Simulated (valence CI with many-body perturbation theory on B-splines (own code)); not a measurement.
The numbers below are computed, except where a source is named.
# Basis-set convergence for Fl107+

Level of theory: valence CI with perturbative core correlation (CI+MBPT): five valence electrons over a frozen Dirac-Fock core [He], radial functions for each j: 9 s, 9 p, 8 d, 6 f, 3 g, 1 h, with the one-electron correlation potential Σ1, the two-electron term Σ2, the three-electron term Σ3, Breit, model QED; selected CI, second order for the rest, scaled by the run's own slope (own B-spline code, finite nucleus).

No measured spectrum was set against this ion. As an estimate, large intervals hold to a few tenths of a per cent, small ones and those within an open d or f shell to about a per cent. Among the levels kept, up to 2300 cm⁻¹ of a level comes from second order outside the variational space, and about a tenth of that is noise between levels of different J, which matters for small intervals. The start configuration was taken from a lighter ion of the sequence.

The reference run has the lowest level (2s^2 2p1/2^2 2p3/2) J=3/2 and an ionisation energy of 42189.8 eV. Its largest variational space holds 20000 state functions.

Levels are named by their leading jj configuration (3d3/2^4 stands for four electrons in 3d with j = 3/2), which in mixed levels can hold well under half, so a name can repeat and another be missing.

Changed runs:
A. basis 6 s, 6 p, 5 d, 3 f, 1 g
B. basis 5 s, 5 p, 4 d, 2 f

Excitation energies of the reference run in eV, and shifts in cm⁻¹:

| Level | Reference | A | B |
| --- | --- | --- | --- |
| (2s^2 2p1/2 2p3/2^2) J=3/2 | 12330 | +2059 | +2146 |
| (2s^2 2p1/2 2p3/2^2) J=5/2 | 12339 | +2510 | +2965 |
| (2s^2 2p1/2 2p3/2^2) J=1/2 | 12459 | +1989 | +2224 |
| (2s 2p1/2^2 2p3/2^2) J=5/2 | 12929 | +1677 | +1024 |
| (2s 2p1/2^2 2p3/2^2) J=1/2 | 13138 | +1218 | +378 |
| (2s 2p1/2^2 2p3/2^2) J=3/2 | 13143 | +1640 | +1182 |
| (2s^2 2p1/2^2 3s) J=1/2 | 19512 | -127 | -134 |
| (2s^2 2p1/2^2 3p1/2) J=1/2 | 19696 | -227 | -672 |
| (2s^2 2p1/2^2 3p3/2) J=3/2 | 23338 | +374 | +69 |
| (2s^2 2p1/2^2 3d3/2) J=3/2 | 23485 | +1043 | +2051 |
| (2s^2 2p1/2^2 3d5/2) J=5/2 | 24195 | +989 | +1689 |
| (2s^2 2p3/2^3) J=3/2 | 24881 | +3258 | +3416 |
| Ionisation energy (eV) | 42189.8 | +0.056 | +0.0069 |

Run times: 3 timed runs behind this needed 7.8 to 15 s of wall time each, on one thread of Arm Neoverse V2. The hosts were shared with other jobs.
